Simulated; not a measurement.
Ionisation ladder of iodine, from I to I21+. Each ion is in the ground configuration listed by NIST, and IE = E(next ion) - E(this ion). All-electron calculation, scalar-relativistic Kohn-Sham, LDA (Slater exchange, VWN5 correlation), spin-polarised, spherical densities, finite nucleus; open shells are filled with parallel spins first (spin-orbit coupling, left out, can overturn this in heavy ions); Fermi nuclear charge, rms radius 4.75 fm. Program: a radial shooting solver on a logarithmic mesh with Libxc functionals.

[
 {"species": "I", "configuration": "[Kr] 4d10 5s2 5p5", "E (hartree)": "-7110.40587", "IE, Delta-SCF (eV)": "10.825", "-e(HOMO) (eV)": "6.959", "HOMO": "5p down", "<r> HOMO (bohr)": "2.48", "IE, NIST (eV)": "10.451", "kind": "exp.", "error (eV)": "+0.374"},
 {"species": "I+", "configuration": "[Kr] 4d10 5s2 5p4", "E (hartree)": "-7110.00804", "IE, Delta-SCF (eV)": "19.071", "-e(HOMO) (eV)": "14.840", "HOMO": "5p down", "<r> HOMO (bohr)": "2.33", "IE, NIST (eV)": "19.131", "kind": "exp.", "error (eV)": "-0.061"},
 {"species": "I2+", "configuration": "[Kr] 4d10 5s2 5p3", "E (hartree)": "-7109.30721", "IE, Delta-SCF (eV)": "30.386", "-e(HOMO) (eV)": "25.563", "HOMO": "5p up", "<r> HOMO (bohr)": "2.19", "IE, NIST (eV)": "29.57", "kind": "exp.", "error (eV)": "+0.816"},
 {"species": "I3+", "configuration": "[Kr] 4d10 5s2 5p2", "E (hartree)": "-7108.19053", "IE, Delta-SCF (eV)": "40.383", "-e(HOMO) (eV)": "35.317", "HOMO": "5p up", "<r> HOMO (bohr)": "2.10", "IE, NIST (eV)": "40.36", "kind": "exp.", "error (eV)": "+0.026"},
 {"species": "I4+", "configuration": "[Kr] 4d10 5s2 5p1", "E (hartree)": "-7106.70650", "IE, Delta-SCF (eV)": "50.746", "-e(HOMO) (eV)": "45.534", "HOMO": "5p up", "<r> HOMO (bohr)": "2.02", "IE, NIST (eV)": "51.52", "kind": "exp.", "error (eV)": "-0.774"},
 {"species": "I5+", "configuration": "[Kr] 4d10 5s2", "E (hartree)": "-7104.84163", "IE, Delta-SCF (eV)": "75.539", "-e(HOMO) (eV)": "69.587", "HOMO": "5s", "<r> HOMO (bohr)": "1.74", "IE, NIST (eV)": "74.4", "kind": "semi-emp.", "error (eV)": "+1.139"},
 {"species": "I6+", "configuration": "[Kr] 4d10 5s1", "E (hartree)": "-7102.06563", "IE, Delta-SCF (eV)": "89.047", "-e(HOMO) (eV)": "82.934", "HOMO": "5s up", "<r> HOMO (bohr)": "1.69", "IE, NIST (eV)": "87.6", "kind": "semi-emp.", "error (eV)": "+1.437"},
 {"species": "I7+", "configuration": "[Kr] 4d10", "E (hartree)": "-7098.79323", "IE, Delta-SCF (eV)": "151.32", "-e(HOMO) (eV)": "139.98", "HOMO": "4d", "<r> HOMO (bohr)": "0.895", "IE, NIST (eV)": "150.8", "kind": "exp.", "error (eV)": "+0.5"},
 {"species": "I8+", "configuration": "[Kr] 4d9", "E (hartree)": "-7093.23240", "IE, Delta-SCF (eV)": "174.58", "-e(HOMO) (eV)": "162.86", "HOMO": "4d down", "<r> HOMO (bohr)": "0.876", "IE, NIST (eV)": "171", "kind": "theory", "error (eV)": "+3.6"},
 {"species": "I9+", "configuration": "[Kr] 4d8", "E (hartree)": "-7086.81664", "IE, Delta-SCF (eV)": "198.59", "-e(HOMO) (eV)": "186.52", "HOMO": "4d down", "<r> HOMO (bohr)": "0.858", "IE, NIST (eV)": "197", "kind": "theory", "error (eV)": "+1.6"},
 {"species": "I10+", "configuration": "[Kr] 4d7", "E (hartree)": "-7079.51876", "IE, Delta-SCF (eV)": "223.27", "-e(HOMO) (eV)": "210.88", "HOMO": "4d down", "<r> HOMO (bohr)": "0.841", "IE, NIST (eV)": "221", "kind": "theory", "error (eV)": "+2.4"},
 {"species": "I11+", "configuration": "[Kr] 4d6", "E (hartree)": "-7071.31378", "IE, Delta-SCF (eV)": "248.57", "-e(HOMO) (eV)": "235.88", "HOMO": "4d down", "<r> HOMO (bohr)": "0.825", "IE, NIST (eV)": "247", "kind": "theory", "error (eV)": "+1.6"},
 {"species": "I12+", "configuration": "[Kr] 4d5", "E (hartree)": "-7062.17912", "IE, Delta-SCF (eV)": "281.25", "-e(HOMO) (eV)": "267.89", "HOMO": "4d up", "<r> HOMO (bohr)": "0.807", "IE, NIST (eV)": "279", "kind": "theory", "error (eV)": "+2.3"},
 {"species": "I13+", "configuration": "[Kr] 4d4", "E (hartree)": "-7051.84336", "IE, Delta-SCF (eV)": "308.55", "-e(HOMO) (eV)": "294.87", "HOMO": "4d up", "<r> HOMO (bohr)": "0.793", "IE, NIST (eV)": "307", "kind": "theory", "error (eV)": "+1.5"},
 {"species": "I14+", "configuration": "[Kr] 4d3", "E (hartree)": "-7040.50446", "IE, Delta-SCF (eV)": "336.45", "-e(HOMO) (eV)": "322.49", "HOMO": "4d up", "<r> HOMO (bohr)": "0.780", "IE, NIST (eV)": "335", "kind": "theory", "error (eV)": "+1.5"},
 {"species": "I15+", "configuration": "[Kr] 4d2", "E (hartree)": "-7028.14000", "IE, Delta-SCF (eV)": "364.93", "-e(HOMO) (eV)": "350.69", "HOMO": "4d up", "<r> HOMO (bohr)": "0.767", "IE, NIST (eV)": "365", "kind": "theory", "error (eV)": "-0.1"},
 {"species": "I16+", "configuration": "[Kr] 4d1", "E (hartree)": "-7014.72897", "IE, Delta-SCF (eV)": "393.93", "-e(HOMO) (eV)": "379.45", "HOMO": "4d up", "<r> HOMO (bohr)": "0.755", "IE, NIST (eV)": "393", "kind": "theory", "error (eV)": "+0.9"},
 {"species": "I17+", "configuration": "[Kr]", "E (hartree)": "-7000.25217", "IE, Delta-SCF (eV)": "510.27", "-e(HOMO) (eV)": "495.06", "HOMO": "4p", "<r> HOMO (bohr)": "0.710", "IE, NIST (eV)": "505", "kind": "theory", "error (eV)": "+5.3"},
 {"species": "I18+", "configuration": "[Ar] 3d10 4s2 4p5", "E (hartree)": "-6981.49996", "IE, Delta-SCF (eV)": "541.15", "-e(HOMO) (eV)": "525.89", "HOMO": "4p down", "<r> HOMO (bohr)": "0.702", "IE, NIST (eV)": "535", "kind": "theory", "error (eV)": "+6.2"},
 {"species": "I19+", "configuration": "[Ar] 3d10 4s2 4p4", "E (hartree)": "-6961.61297", "IE, Delta-SCF (eV)": "571.96", "-e(HOMO) (eV)": "556.79", "HOMO": "4p down", "<r> HOMO (bohr)": "0.695", "IE, NIST (eV)": "569", "kind": "theory", "error (eV)": "+3.0"},
 {"species": "I20+", "configuration": "[Ar] 3d10 4s2 4p3", "E (hartree)": "-6940.59376", "IE, Delta-SCF (eV)": "611.14", "-e(HOMO) (eV)": "595.18", "HOMO": "4p up", "<r> HOMO (bohr)": "0.687", "IE, NIST (eV)": "601", "kind": "theory", "error (eV)": "+10.1"},
 {"species": "I21+", "configuration": "[Ar] 3d10 4s2 4p2", "E (hartree)": "-6918.13489", "IE, Delta-SCF (eV)": "643.50", "-e(HOMO) (eV)": "627.52", "HOMO": "4p up", "<r> HOMO (bohr)": "0.680", "IE, NIST (eV)": "649", "kind": "theory", "error (eV)": "-5.5"}
]

Reference values: NIST Atomic Spectra Database (exp. = measured, semi-emp. = semi-empirical, theory = theoretical value adopted there). Errors are taken from the NIST values before rounding. The ionisation energy per charge of the ion left behind rises most, in proportion, at I7+ ([Kr] 4d10), from 12.721 to 18.915 eV. Against the entries that are not theoretical the mean signed error is +1.0 % and the largest +3.6 %. Open shells are spherical and high-spin; term and fine-structure splittings are not resolved. Spin-orbit splitting is averaged out at the scalar-relativistic level.

Cost: 23 timed runs behind this needed 0.13 to 0.19 s of wall time each (median 0.16 s), on one thread (processor not recorded).
